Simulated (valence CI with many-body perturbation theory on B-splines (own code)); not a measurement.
## Which ion has this spectrum?

A relativistic CI+MBPT calculation for an atom or ion with 24 electrons gives these levels (cm⁻¹):

```tsv
J	Parity	E	g
4	even	0	1.21
2	even	84815	1.23
0	even	287839	
3	even	1223377	1.30
4	even	1225492	1.18
1	even	1276131	1.22
6	even	1295707	1.09
5	even	1300237	1.12
2	even	1379760	1.00
3	even	1394108	1.06
0	even	1479881	
4	even	1537614	1.04
1	even	1552864	1.26
2	even	1557580	1.11
```

The energies are calculated, and their last digits are not significant.

(1) Which is it?
A. Th66+
B. Ra64+
C. Fr63+
D. At61+

## Answers

(1) B. Ra64+, ground level (3d3/2^4 3d5/2^2) J=4.

The calculation behind this took 3.1 min (wall time) on one thread of Intel Xeon at 2.3 GHz. The host was shared with other jobs.
